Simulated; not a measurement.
The numbers below are computed, except where a source is named.
Rn LXII, configuration [Ar] 3d7. Code: a radial shooting solver on a logarithmic mesh with Libxc functionals. Model: scalar-relativistic Kohn-Sham, PBE, spin-unpolarised, spherical densities, point nucleus.

Normalised radial functions P(r) = r R(r), r in bohr:

```
   r/bohr * 3s (the largest magnitude, 2.72, reaches the edge; | marks zero)
0.0007237                             |   *
0.0009966                             |    *
 0.001384                             |     *
 0.001905                             |      *
 0.002645                             |        *
 0.003642                             |         *
 0.005056                             |          *
 0.006963                             |          *
 0.009666                             |        *
  0.01331                             |    *
  0.01848                            *|
  0.02545                    *        |
  0.03533             *               |
  0.04865             *               |
  0.06753                        *    |
    0.093                             |            *
   0.1291                             |                          *
   0.1778                             |                         *
   0.2468                             |            *
   0.3399                             |  *
   0.4718                             *
```

3s: eigenvalue -8095.1 eV, 2 radial nodes at r = 0.0176, 0.0749 bohr, <r> = 0.158 bohr, 90 % of the charge inside 0.231 bohr.

Run time: the calculation behind this took 0.11 s of wall time on one thread (processor not recorded).
